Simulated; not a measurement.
The uranium ion U2+, 90 electrons, occupied as [Rn] 5f4 (the NIST ground configuration).

Calculated with a radial shooting solver on a logarithmic mesh with Libxc functionals: Dirac Kohn-Sham, PBE, spin-unpolarised, spherical densities, finite nucleus; open shells fill j = l - 1/2 first; Fermi nuclear charge, rms radius 5.8571 fm.

Energy parts (Ry):
total: -56128.5458
kinetic: 68629.6555
electron-nucleus: -144688.8547
Hartree: 20887.3190
exchange-correlation: -956.6656

Orbitals (lengths in bohr, moments of r in powers of bohr; r(max) is where P^2 peaks):
| orbital | occ. | eigenvalue (Ry) | r(max) | <r^2> |
|---|---|---|---|---|
| 1s1/2 | 2 | -8500.423 | 0.008131 | 0.0002621 |
| 2s1/2 | 2 | -1588.185 | 0.04858 | 0.003861 |
| 2p1/2 | 2 | -1533.128 | 0.03464 | 0.002657 |
| 2p3/2 | 4 | -1251.868 | 0.04357 | 0.003822 |
| 3s1/2 | 2 | -401.3426 | 0.1371 | 0.02497 |
| 3p1/2 | 2 | -375.9315 | 0.1268 | 0.02241 |
| 3p3/2 | 4 | -311.1323 | 0.1446 | 0.02853 |
| 3d3/2 | 4 | -270.2660 | 0.1112 | 0.02141 |
| 3d5/2 | 6 | -257.1132 | 0.1159 | 0.02304 |
| 4s1/2 | 2 | -102.6880 | 0.3051 | 0.1158 |
| 4p1/2 | 2 | -91.16484 | 0.3009 | 0.1155 |
| 4p3/2 | 4 | -74.27437 | 0.3354 | 0.1430 |
| 4d3/2 | 4 | -55.75480 | 0.3232 | 0.1425 |
| 4d5/2 | 6 | -52.64696 | 0.3331 | 0.1513 |
| 4f5/2 | 6 | -28.31330 | 0.2835 | 0.1453 |
| 4f7/2 | 8 | -27.50390 | 0.2878 | 0.1496 |
| 5s1/2 | 2 | -23.25741 | 0.6347 | 0.4997 |
| 5p1/2 | 2 | -18.77854 | 0.6530 | 0.5433 |
| 5p3/2 | 4 | -14.79580 | 0.7250 | 0.6743 |
| 5d3/2 | 4 | -8.21625 | 0.7847 | 0.8623 |
| 5d5/2 | 6 | -7.62847 | 0.8085 | 0.9201 |
| 5f5/2 | 4 | -0.98811 | 1.070 | 2.955 |
| 5f7/2 | 0 | -0.93205 | 1.094 | 3.185 |
| 6s1/2 | 2 | -4.22771 | 1.362 | 2.484 |
| 6p1/2 | 2 | -2.95987 | 1.491 | 3.143 |
| 6p3/2 | 4 | -2.33580 | 1.691 | 4.107 |

The highest occupied level is 5f5/2 at -13.444 eV. The density falls to 0.001 e/bohr^3 at r = 3.85 bohr. The electron density at the nucleus is 6.135e+06 e/bohr^3. Summed over all electrons, <r^2> = 58.29 bohr^2, which gives a Langevin (diamagnetic) susceptibility term of -46.2 x 10^-6 cm^3/mol.

Cost: the run behind this took 0.18 s of wall time on one thread (processor not recorded).
